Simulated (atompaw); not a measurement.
# Pseudopotential generation for Pu: PAW (atompaw), LDA (PW92), scalar-relativistic.

| Property | Result |
| --- | --- |
| Element | plutonium |
| Generator | atompaw 4.2.0.5 |
| Type | PAW |
| Functional | LDA (PW92) |
| Relativity | scalar-relativistic |
| Frozen core | [Xe] 4f14 5d10 |
| Valence charge | 16 |
| Reference configuration | 5f5 6s2 6p6 6d1 7s2 7p0 |
| Partial waves | 6s (bound): rc 2.35 bohr; 7s (bound): rc 3.00 bohr; 6p (bound): rc 1.85 bohr; 7p (bound, empty): rc 3.00 bohr; 6d (bound): rc 3.00 bohr; 6d channel at 0.85 Ry: rc 3.00 bohr; 5f (bound): rc 3.00 bohr; 5f channel at 5.47 Ry: rc 1.30 bohr |
| Local potential | bessel scheme, radius 2.20 bohr |
| Core correction | smooth core density matched at 2.05 bohr |
| Augmentation charge | besselshape compensation charge, radius 2.30 bohr; PAW radius 3.00 bohr; waves and projectors: custom polynom vanderbiltortho |

Poles of the logarithmic derivatives, all-electron (AE) and pseudo (PS). s: poles at -3.8, 2.2 (AE) and -3.8, 2.2 (PS) Ry. p: poles at -1.6, 4.0 (AE) and -1.6, 4.2 (PS) Ry. d: poles at 0.8 (AE) and 0.8 (PS) Ry. f: poles at -0.3, 3.8 (AE) and -0.3, 3.9 (PS) Ry. Test radius 3.01 bohr.

* Cutoffs needed: 21 Ry and 35 Ry (the cutoffs (Ry, on a coarse ladder) from which the occupation-weighted sum of valence levels, in a spherical-Bessel basis at the reference potential, stays within 10 and 1 mRy of its value at 400 Ry)
* Ghost test: no extra level below or beside the all-electron valence levels (s, p, d, f tested) (spherical-Bessel basis up to 400 Ry, 20 bohr box)
* Lowest eigenvalue of the overlap operator: 0.50 (s channel)
* Overlap eigenvalues printed by atompaw (projector basis): 0.00983, 0.383, 0.783, 1.01, 17.9, 79.9, 382, 1.21e+03
* Share of each valence orbital outside the PAW sphere: 6s 0 %, 7s 74 %, 6p 3 %, 7p 95 %, 6d 47 %, 5f 3 %

Run time: the atompaw run behind this took 19 s (wall time) on one thread (processor not recorded).
